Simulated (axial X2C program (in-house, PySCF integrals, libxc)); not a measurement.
**How long does FlO take?**

A bond scan computed with an axial X2C code built on PySCF integrals. Basis: Fl dyall-v2z [12s13p11d6f], O dyall-v2z [5s5p1d] (cores contracted in-house).

Input:
```json
{"zs": [114, 8], "q": 0, "bas": ["dyall-v2z", "dyall-v2z"], "levels": ["PBE0", "HF", "TPSS", "LDA"], "cc": false, "r0": 2.0, "npts": 10, "nst": 2, "ntry": 6, "opt": {"cfac": 1.5}}
```
```bash
python so2c.py task.json out
```

Keys: zs atomic numbers; q charge; bas basis sets; levels methods; cc coupled cluster on or off; r0 starting distance in Å; npts points on the curve; nst determinants followed; ntry starts of the search; cfac factor on the speed of light (100 gives the non-relativistic limit). HF also brings MP2.

Hardware: 1 thread of Intel(R) Xeon(R) Processor @ 2.30GHz (shared host).

Wall time of one point of each curve, integrals apart:

```json
{"Hamiltonian": "spin-free", "level": "PBE0", "points": "10", "seconds a point": "0.39"}
{"Hamiltonian": "spin-free", "level": "HF", "points": "10", "seconds a point": "0.2"}
{"Hamiltonian": "spin-free", "level": "TPSS", "points": "10", "seconds a point": "0.49"}
{"Hamiltonian": "spin-free", "level": "LDA", "points": "10", "seconds a point": "0.19"}
{"Hamiltonian": "2c", "level": "PBE0", "points": "10", "seconds a point": "0.49"}
{"Hamiltonian": "2c", "level": "HF", "points": "10", "seconds a point": "0.4"}
{"Hamiltonian": "2c", "level": "TPSS", "points": "10", "seconds a point": "0.48"}
{"Hamiltonian": "2c", "level": "LDA", "points": "10", "seconds a point": "0.19"}
```

The rest:

Search with its distance optimisation 26 s, atoms 7.9 s, whole task 80 s. Coupled cluster runs on the points near the minimum only. The program drops outer points, and coupled cluster, when its time limit (not in the input) nears; MP2, further determinants and curves that did not converge are not in the table.
